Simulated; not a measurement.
Consider the formal exchange of groups at the Si–Si bond: `O[Si@H](Cl)[Si@H](F)Cl` + CH₄ → `C[SiH](O)Cl` + `F[SiH2]Cl`.

Gas-phase electronic energies from the program, PBE0-D4/def2-TZVP geometries. CCSD(T)/CBS is the MP2 limit (def2-TZVPP, def2-QZVPP) plus CCSD(T) − MP2 in def2-TZVPP, frozen cores. This one scheme is used for every species. Functionals use def2-TZVPP. One conformer a species, not always the lowest.

CCSD(T)/CBS gives -20.2 kJ/mol.

(1) Another level gave -8.6 kJ/mol. Which?
A. PBE-D4/def2-TZVPP
B. r2SCAN0/def2-TZVPP
C. PBE0-D4/def2-TZVPP
D. BLYP/def2-TZVPP

(2) What do rigid-rotor, harmonic-oscillator terms from PBE0-D4/def2-TZVP frequencies (298.15 K, 1 bar) make of the CCSD(T)/CBS value? (An estimate is asked.)

Largest T1 diagnostic among the species: 0.011.

Results:

(1) C. PBE0-D4 -8.6, PBE-D4 -1.1, BLYP -13.5, r2SCAN0 -19.6 kJ/mol.

(2) The program gave: ΔZPE = -2.3 kJ/mol, ΔH = -26.4 kJ/mol, ΔS = 18 J/(mol·K), ΔG = -31.8 kJ/mol. Modes under 50 cm⁻¹ make the entropy rough.

Leaving LDA and LC-ωPBE aside and taking each functional with its dispersion term where it has one, the values, not all of them listed here, spread over 23.0 kJ/mol, from ωB97M-V to revPBE-D4. LDA lies −3.0 kJ/mol from PBE without D4. The D4 term adds +8.4 kJ/mol with B3LYP and +5.0 kJ/mol with PBE0; it sums over pairs of atoms, weighted by their polarisabilities, and B3LYP, whose exchange is more repulsive, gets the larger term.

CCSD(T)/CBS has its own doubt, a few kJ/mol and more with outer-core shells, so smaller differences from it don't rank the levels.

B3LYP here is the variant with VWN-RPA as its local correlation; programs differ in this.

Wall times of runs on species here (5 to 9 atoms): revPBE-D4/def2-TZVPP single point (4 runs), 0.25 to 2.9 s each; PBE0-D4/def2-TZVPP single point (4 runs), 0.25 to 4.8 s each; MP2/def2-QZVPP single point (2 runs), 24 to 25 s each; PBE0-D4/def2-TZVP vibrational analysis (4 runs), 1.7 s to 3 min each. They ran on 2 to 4 threads of AMD EPYC 7R13 or Arm Neoverse V2 (where recorded). Some hosts were shared, and the program was a development build.
